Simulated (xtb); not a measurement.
xtb input (GFN2-xTB):

```bash
xtb mol.xyz --gfn 2 --sp --chrg -1 --uhf 0
```
mol.xyz:
```
15

C      2.59631236     0.62596370    -0.25360935
C      1.31592218    -0.04889363     0.23481991
C      0.03883974     0.55295131    -0.34619327
C     -1.20696771    -0.28533131     0.02168604
O     -1.15577481    -1.50751758    -0.31884685
C     -2.22641624     0.37580949     0.67528986
H      2.60869363     1.69073342     0.00238013
H      2.68265443     0.55416888    -1.34244021
H      3.49294779     0.17067522     0.18131672
H      1.31941784    -1.11028341    -0.02393423
H      1.26565152     0.00573415     1.32848146
H      0.12396770     0.55548372    -1.44166776
H     -0.07067303     1.59374512    -0.02062665
H     -2.15324412     1.43019421     0.91384166
H     -3.12935932    -0.15330794     0.96146451
```

End of the output:

```
         :::::::::::::::::::::::::::::::::::::::::::::::::::::
         ::                     SUMMARY                     ::
         :::::::::::::::::::::::::::::::::::::::::::::::::::::
         :: total energy             -19.519788545228 Eh    ::
         :: gradient norm              0.032157211895 Eh/a0 ::
         :: HOMO-LUMO gap              4.525877744943 eV    ::
         ::.................................................::
         :: SCC energy               -19.766068071426 Eh    ::
         :: -> isotropic ES            0.172502129378 Eh    ::
         :: -> anisotropic ES          0.016681321022 Eh    ::
         :: -> anisotropic XC          0.006468104527 Eh    ::
         :: -> dispersion             -0.009362976874 Eh    ::
         :: repulsion energy           0.246279526198 Eh    ::
         :: add. restraining           0.000000000000 Eh    ::
         :: total charge              -1.000000000000 e     ::
         :::::::::::::::::::::::::::::::::::::::::::::::::::::

           -------------------------------------------------
          |                Property Printout                |
           -------------------------------------------------

    * Orbital Energies and Occupations

         #    Occupation            Energy/Eh            Energy/eV
      -------------------------------------------------------------
         1        2.0000           -0.4748225             -12.9206
       ...           ...                  ...                  ...
         6        2.0000           -0.3650752              -9.9342
         7        2.0000           -0.3525763              -9.5941
         8        2.0000           -0.3330272              -9.0621
         9        2.0000           -0.3172848              -8.6338
        10        2.0000           -0.3066116              -8.3433
        11        2.0000           -0.2875124              -7.8236
        12        2.0000           -0.2773858              -7.5481
        13        2.0000           -0.2687083              -7.3119
        14        2.0000           -0.2369357              -6.4473
        15        2.0000           -0.2244220              -6.1068
        16        2.0000           -0.2223471              -6.0504
        17        2.0000           -0.1285009              -3.4967
        18        2.0000           -0.1036685              -2.8210 (HOMO)
        19                          0.0626545               1.7049 (LUMO)
        20                          0.2352450               6.4013
        21                          0.2730912               7.4312
        22                          0.2768997               7.5348
        23                          0.2948723               8.0239
        24                          0.3200561               8.7092
        25                          0.3223875               8.7726
        26                          0.3511470               9.5552
        27                          0.3759351              10.2297
        28                          0.3861621              10.5080
        29                          0.3969146              10.8006
       ...                                ...                  ...
        33                          0.8188213              22.2813
      -------------------------------------------------------------
                  HL-Gap            0.1663229 Eh            4.5259 eV
             Fermi-level           -0.0205070 Eh           -0.5580 eV

     #   Z          covCN         q      C6AA      α(0)
     1   6 C        3.748    -0.085    22.182     6.718
     2   6 C        3.800    -0.040    21.291     6.570
     3   6 C        3.802    -0.062    21.686     6.630
     4   6 C        2.811     0.161    24.523     8.113
     5   8 O        0.857    -0.650    27.369     7.014
     6   6 C        2.836    -0.223    33.958     9.550
     7   1 H        0.924     0.008     2.916     2.670
     8   1 H        0.924     0.013     2.838     2.634
     9   1 H        0.924     0.000     3.052     2.732
    10   1 H        0.924     0.039     2.459     2.452
    11   1 H        0.924     0.005     2.978     2.699
    12   1 H        0.923    -0.010     3.230     2.810
    13   1 H        0.924    -0.022     3.479     2.917
    14   1 H        0.925    -0.079     4.870     3.451
    15   1 H        0.925    -0.057     4.260     3.228

 Mol. C6AA /au·bohr⁶  :       2138.620865
 Mol. C8AA /au·bohr⁸  :      45395.009602
 Mol. α(0) /au        :         70.187551

Wiberg/Mayer (AO) data.
largest (>0.10) Wiberg bond orders for each atom

 ---------------------------------------------------------------------------
     #   Z sym  total        # sym  WBO       # sym  WBO       # sym  WBO
 ---------------------------------------------------------------------------
     1   6 C    3.996 --     2 C    1.013     8 H    0.989     7 H    0.989
                             9 H    0.988
     2   6 C    3.991 --     1 C    1.013     3 C    1.004    11 H    0.980
                            10 H    0.975
     3   6 C    3.973 --     2 C    1.004    13 H    0.979    12 H    0.974
                             4 C    0.929
     4   6 C    3.963 --     6 C    1.598     5 O    1.419     3 C    0.929
     5   8 O    1.747 --     4 C    1.419     6 C    0.246
     6   6 C    3.833 --     4 C    1.598    15 H    0.979    14 H    0.976
                             5 O    0.246
     7   1 H    1.000 --     1 C    0.989
     8   1 H    1.000 --     1 C    0.989
     9   1 H    1.000 --     1 C    0.988
    10   1 H    0.998 --     2 C    0.975
    11   1 H    1.000 --     2 C    0.980
    12   1 H    1.000 --     3 C    0.974
    13   1 H    0.999 --     3 C    0.979
    14   1 H    0.994 --     6 C    0.976
    15   1 H    0.996 --     6 C    0.979
 ---------------------------------------------------------------------------

Topologies differ in total number of bonds
Writing topology from bond orders to xtbtopo.mol

molecular dipole:
                 x           y           z       tot (Debye)
 q only:        2.349       1.129      -0.059
   full:        2.511       1.474      -0.022       7.402
molecular quadrupole (traceless):
                xx          xy          yy          xz          yz          zz
 q only:       -7.415      -4.335      -0.052       2.263      -2.351       7.468
Note: The following floating-point exceptions are signalling: IEEE_UNDERFLOW_FLAG IEEE_DENORMAL
normal termination of xtb
  q+dip:       -6.833      -5.205      -0.790       1.159      -2.109       7.623
   full:       -6.802      -5.067      -0.893       1.556      -2.423       7.695

           -------------------------------------------------
          | TOTAL ENERGY              -19.519788545228 Eh   |
          | GRADIENT NORM               0.032157211895 Eh/α |
          | HOMO-LUMO GAP               4.525877744943 eV   |
           -------------------------------------------------

------------------------------------------------------------------------
------------------------------------------------------------------------
 total:
 SCF:
```

It need not be the lowest isomer of its formula. Whether it binds its extra electron was not tested at this geometry.
